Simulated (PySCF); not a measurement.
Task: Write Cartesian coordinates for `C/C=C\CCNC(C)=O` as optimised with PBE0-D3(BJ)/def2-SVP.

Result: 
```xyz
22
C7H13NO angstrom
C     -3.5760   -0.1941   -0.4185
C     -2.4706   -1.1978   -0.3943
C     -1.3211   -1.1236    0.2900
C     -0.8671    0.0029    1.1695
C      0.0671    0.9845    0.4528
N      1.2287    0.3578   -0.1261
C      2.4507    0.3917    0.4785
C      3.5361   -0.3700   -0.2512
O      2.6526    0.9949    1.5138
H     -4.5343   -0.6567   -0.1295
H     -3.7203    0.2057   -1.4365
H     -3.3948    0.6575    0.2516
H     -2.6334   -2.0928   -1.0074
H     -0.6187   -1.9588    0.1840
H     -0.3318   -0.4041    2.0429
H     -1.7265    0.5696    1.5612
H     -0.4896    1.5151   -0.3377
H      0.4422    1.7305    1.1678
H      1.1094   -0.2014   -0.9601
H      4.4683   -0.2827    0.3180
H      3.6877    0.0377   -1.2626
H      3.2709   -1.4339   -0.3529
```

Any rigid rotation of these coordinates is as good. Atoms count from 1 in this order. The 2 C–N bonds span 1.364 Å (N6–C7, drawn single) to 1.441 Å (C5–N6, drawn single), a spread of 0.077 Å. The 5 C–C bonds span 1.340 Å (C2=C3, drawn double) to 1.533 Å (C4–C5, drawn single), a spread of 0.193 Å. Of the pairs four or more bonds apart, O9···H18 is among the closest relative to their van der Waals radii: 2.36 Å, 87 % of the sum of Bondi's values. N6 (amide nitrogen) is planar (angles 122.2°, 119.0° and 118.5°, sum 359.7°, 0.04 Å off the plane of its three neighbours).

Bonds between heavy atoms (Å): C1–C2 1.493, C2=C3 1.340, C3–C4 1.500, C4–C5 1.533, C5–N6 1.441, N6–C7 1.364, C7–C8 1.514, C7=O9 1.215.

Level of theory: PySCF, PBE0-D3(BJ)/def2-SVP geometry optimisation, gas phase.

Point group: C1 (no symmetry element, even within 0.4 Å). PBE0-D3(BJ)/def2-SVP frequencies: not computed here. The numbers are those of one conformer (C2–C3–C4–C5 -97°, C3–C4–C5–N6 -56°, C4–C5–N6–C7 -100°, C5–N6–C7–C8 178°).

The PBE0-D3(BJ)/def2-SVP geometry optimisation behind this (22 atoms in its input) took 3.2 min of wall time on one thread (processor not recorded).
